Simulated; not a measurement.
```yaml
crystal:
  periodic: [false, false, false]
  atoms:
    - {symbol: Co, position_ang: [-0.006394, 0.010634, -0.792413]}
    - {symbol: N, position_ang: [0.008106, -0.017108, 1.113432]}
    - {symbol: C, position_ang: [0.018405, -0.032056, 2.303052]}
    - {symbol: O, position_ang: [0.028737, -0.048354, 3.540600]}
    - {symbol: Cl, position_ang: [-0.024048, 0.044178, -3.106628]}
    - {symbol: Cl, position_ang: [2.484686, 0.018615, -0.783152]}
    - {symbol: Cl, position_ang: [-2.497137, 0.003237, -0.745495]}
    - {symbol: Cl, position_ang: [-0.013577, 2.499758, -0.727648]}
    - {symbol: Cl, position_ang: [0.001223, -2.478902, -0.801738]}
basis:
  gaussian: {orbitals: def2-TZVPD, initial_orbitals: start.molden}
total_charge: -3
magnetization: {spin_polarized: true, initial_magnetization: 2}
hamiltonian: {xc: {name: wB97X-V}}
scf: {omitted_lower_state_checks: [starts]}
output: {orbitals: {seedname: orbitals}}
```

The file start.molden holds the orbitals of an earlier run on this structure, at another level or in another basis.

```sh
$ dft run in.yaml --threads 6 --pin off --events-out ev --progress --plain --max-ram 7833MiB
```

(1) Does this run fit into the memory that it is given?

Answers

(1) No. It has 392 basis functions, and the program plans for 9 GiB where 8 GiB are given.

Cost: the wB97X-V/def2-TZVPD single point behind this (9 atoms in its input) lasted 10 s of wall time on 6 threads of Intel Xeon at 2.5 GHz. The host was shared, and the program was a development build.
